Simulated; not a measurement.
Reactions of C2H6Sn, SMILES `C=[CH][SnH3]`.

Gas-phase electronic energies from the program, PBE0-D4/def2-TZVP geometries. CBS: MP2 limit from def2 TZ/QZ plus the TZ coupled-cluster correction, frozen cores. This one scheme is used for every species. Open shells (•) are unrestricted, without spin–orbit coupling. def2 core potentials past Kr. For Sn outer-core shells are correlated without core-valence functions, which leaves a few kJ/mol of doubt a bond. One conformer a species, not always the lowest.

(1) Order these by ΔE at CCSD(T)/CBS, lowest first. (Estimate.)
A. `C=[CH][SnH3]` + `CC1=CC1` → `CC1=C[CH]1[SnH3]` + ethylene
B. `C=[CH][SnH3]` + `NC(F)O[SiH2]F` → `N[CH](F)[SnH3]` + `C=CO[SiH2]F`
C. `C=[CH][SnH3]` + `[SiH3]`• → `C=[CH][SnH2]`• + SiH₄
D. `C=[CH][SnH3]` + `C=CCl` → `C=CC(=C)Cl` + `[SnH4]`
E. `C=[CH][SnH3]` + `C=N[Si](N)(N)F` → `C=[N][SnH3]` + `C=C[Si](N)(N)F`
F. `C=[CH][SnH3]` + `BNCC` → `CC[NH][SnH3]` + `BC=C`
G. `C=[CH][SnH3]` + `N[SiH2][SiH3]` → `N[SiH]([SiH3])[SnH3]` + ethylene

Largest T1 diagnostic: 0.023, for `C=[CH][SnH2]`•.

## Answers

(1) C (-16.1 kcal/mol), G (-11.3 kcal/mol), D (-3.1 kcal/mol), A (+0.9 kcal/mol), E (+8.5 kcal/mol), B (+11.3 kcal/mol), F (+29.4 kcal/mol).

Wall times of runs on species here: PBE0-D4/def2-TZVP vibrational analysis (13 runs), 9 s to 3.5 min each. They ran on 2 to 4 threads of various AMD EPYC, Arm Neoverse and Intel Xeon processors (where recorded). Some shared hosts; development build.
